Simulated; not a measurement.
Results of a calculation; reference values are marked as such.
The mean radii <r> (bohr) of the occupied orbitals of an atom or ion are listed with their occupations. Code: a radial shooting solver on a logarithmic mesh with Libxc functionals. Model: Dirac Kohn-Sham, PBE, spin-unpolarised, spherical densities, point nucleus.

orbital  occ.      <r>
1s1/2       2  0.01237
2s1/2       2  0.05106
2p1/2       2  0.04099
2p3/2       4  0.05209
3s1/2       2   0.1334
3p1/2       2   0.1249
3p3/2       4   0.1448
3d3/2       4   0.1244
3d5/2       6   0.1301
4s1/2       2   0.2884
4p1/2       2   0.2858
4p3/2       4   0.3240
4d3/2       4   0.3183
4d5/2       6   0.3293
4f5/2       6   0.3132
4f7/2       8   0.3185
5s1/2       2   0.5896
5p1/2       2   0.6090
5p3/2       4   0.6898
5d3/2       4   0.7584
5d5/2       6   0.7864
6s1/2       2    1.305
6p1/2       2    1.461
6p3/2       4    1.737
5f5/2       6    1.177
5f7/2       4    1.227
7s1/2       1    3.586

Name the element and its charge. Open shells, if any, fill j = l - 1/2 first.

Answer. Z = 98, californium, charge +1: Cf+ in [Rn] 5f10 7s1. The 1s radius gives Z: for a bare nucleus <r> = (2 gamma + 1)/(2Z) with gamma = sqrt(1 - (Z/c)^2), 0.01223 bohr for Z = 98, and screening makes it slightly larger (0.01237 here). The occupations add up to 97, and the charge is Z minus that.

The run behind this needed 0.24 s on one thread (processor not recorded).
